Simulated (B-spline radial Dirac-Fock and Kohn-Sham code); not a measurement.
# Magnetic form factor of the 5f shell of Pa³⁺

System: protactinium as Pa³⁺, [Rn] 5f2.

The computed values come from a B-spline atomic structure program: Dirac-Fock densities. ⟨j_K⟩ is the integral of the 5f radial density with the spherical Bessel function j_K(4πsr), s = sin θ/λ.

Hund's rules give S = 1, L = 5, J = 4 for 5f2, so g = 0.800, and the dipole approximation is F = ⟨j0⟩ + C₂⟨j2⟩ with C₂ = (2 − g)/g = 1.500.

```
s (Å⁻¹)     ⟨j0⟩     ⟨j2⟩     ⟨j4⟩    ⟨j6⟩  F (dipole)
      0   1.0000   0.0000   0.0000  0.0000      1.0000
   0.05   0.9532   0.0185   0.0002  0.0000      0.9810
    0.1   0.8277   0.0657   0.0023  0.0001      0.9262
   0.15   0.6585   0.1226   0.0096  0.0006      0.8425
    0.2   0.4830   0.1713   0.0232  0.0024      0.7399
   0.25   0.3270   0.2016   0.0412  0.0062      0.6295
    0.3   0.2026   0.2121   0.0605  0.0123      0.5208
   0.35   0.1113   0.2061   0.0780  0.0203      0.4205
    0.4   0.0491   0.1888   0.0915  0.0291      0.3324
   0.45   0.0101   0.1651   0.1004  0.0380      0.2578
    0.5  -0.0117   0.1388   0.1046  0.0461      0.1965
    0.6  -0.0234   0.0883   0.1016  0.0582      0.1091
    0.7  -0.0150   0.0485   0.0884  0.0640      0.0578
    0.8  -0.0019   0.0217   0.0710  0.0640      0.0306
    0.9   0.0091   0.0060   0.0532  0.0598      0.0181
      1   0.0162  -0.0016   0.0373  0.0529      0.0138
    1.1   0.0194  -0.0040   0.0244  0.0449      0.0135
    1.2   0.0197  -0.0032   0.0147  0.0366      0.0148
    1.4   0.0154   0.0015   0.0032  0.0218      0.0177
    1.6   0.0093   0.0061  -0.0008  0.0111      0.0184
```

Radial moments of the shell: ⟨r²⟩ = 2.611, ⟨r⁴⟩ = 13.54, ⟨r⁶⟩ = 124.8 in powers of bohr.
